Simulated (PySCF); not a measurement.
## Relaxation of singlet [AtS2]+

All numbers come from PBE0/[At def2-TZVP with ECP60, S def2-TZVP], scalar-relativistic core potentials, density fitting, no spin–orbit coupling, PySCF. A (50,194) grid was used.

A hand-made linear start, of D∞h symmetry, held to at least that symmetry:

Coordinates in bohr (charge 1 multiplicity 1):
```
At    0.0000    0.0000    0.0000
S     0.0000    0.0000    4.2965
S     0.0000    0.0000   -4.2965
```

(1) What does it relax to?

(2) How much energy is released, and in how many steps?

Results:

(1) It ends at D∞h with At–S 2.402 Å (×2); S–At–S 180.0°. A frequency run shows 2 imaginary modes (one degenerate set), down to 229i cm⁻¹, so it is a higher-order saddle point. Other isomers or separated fragments may lie lower.

(2) 33.6 kJ/mol in 3 steps.

No spin–orbit coupling is included, which matters more the heavier the element.

Cost: of two timed runs behind this (inputs of 3 atoms), the shorter took 6.4 s of wall time and the longer 14 s, on 4 threads (processor not recorded).
